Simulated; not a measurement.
Reaction (ligand exchange at the Al–C bond): `C=[C]([AlH2])[SiH2]O` + `[NH2][AlH2]` → `[AlH2][NH][AlH2]` + `C=C[SiH2]O`

Gas-phase electronic energies from the program, PBE0-D4/def2-TZVP geometries. CCSD(T)/CBS is the MP2 limit (def2-TZVPP, def2-QZVPP) plus CCSD(T) − MP2 in def2-TZVPP, frozen cores. This one scheme is used for every species. DFT in def2-TZVPP. B3LYP here is the variant with VWN-RPA as its local correlation; programs differ in this. HSE06 is defined as in plane-wave codes. Each species was taken in one conformer, which may not be the lowest.

**Question.** Is it downhill or uphill in electronic energy at CCSD(T)/CBS, and by how much? (Best estimate.)

**Answer.** Computed: Downhill: ΔE = -82.5 kJ/mol.

**Question.** What do these levels give: B3LYP-D4, HSE06-D4, ωB97X-V, r2SCAN0, CCSD/def2-SVP, CCSD/def2-TZVPP? (An estimate is asked.)

**Answer.** The calculation gave: B3LYP-D4 -81.6, HSE06-D4 -77.5, ωB97X-V -81.5, r2SCAN0 -84.0, CCSD/def2-SVP -88.5, CCSD/def2-TZVPP -85.2 kJ/mol.

Largest T1 diagnostic among the species: 0.012.

Leaving LDA and LC-ωPBE aside and taking each functional with its dispersion term where it has one, the values, not all of them listed here, spread over 10.1 kJ/mol, from B2PLYP to revPBE-D4. At CCSD(T), def2-SVP lies −5.2 kJ/mol from the extrapolated value and def2-TZVPP −1.7 kJ/mol.

Wall-clock times of runs on species here (6 to 12 atoms): revPBE-D4/def2-TZVPP single point (4 runs), 1.4 to 4.1 s each; CCSD(T)/def2-SVP single point (4 runs), 0.87 to 6.5 s each; MP2/def2-QZVPP single point (3 runs), 10 to 40 s each; PBE0-D4/def2-TZVP vibrational analysis (4 runs), 46 s to 4 min each. They ran on 2 to 4 threads of Intel Xeon at 2.8 GHz (where recorded). Some hosts were shared with other jobs. The program was a development build.
